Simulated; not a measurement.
Frontier orbitals of C₂F₂N₂O₂Sn, SMILES `O=C=[N][Sn]([F])([F])[N]=C=O`.

Total charge 0; spin multiplicity 1. Correlated methods include outer-core shells of Sn, which these sets cover unevenly. Sn takes the def2 core potential. Geometry: relaxed with PBE0-D4/def2-TZVP. It is one conformer, not always the lowest. Basis def2-TZVPP.

Orbital energies of one run (eV). Highest occupied ones, from the top: -10.99, -11.19, -11.31, -11.34, -14.10, -14.28, -14.37, -14.39, -15.04, -15.54, -15.62, -15.74, -15.86, -16.02. Empty: -1.84, 0.16, 0.73, 0.96, 1.34, 1.53.

(1) Which functional gave them?
A. r2SCAN0
B. B3LYP
C. r2SCANh
D. BHLYP

Answers

(1) D. HOMO energies: BHLYP -10.99, B3LYP -9.35, r2SCAN0 -9.87, r2SCANh -9.04 eV.

B3LYP here is the variant with VWN-RPA as its local correlation; programs differ in this.

Wall-clock times of runs on this molecule (9 atoms): PBE0-D4/def2-TZVPP single point, 3.3 s; PBE0-D4/def2-TZVP vibrational analysis, 3.1 min. They ran on 8 threads of Arm Neoverse V2. The hosts were shared, and the program was a development build.
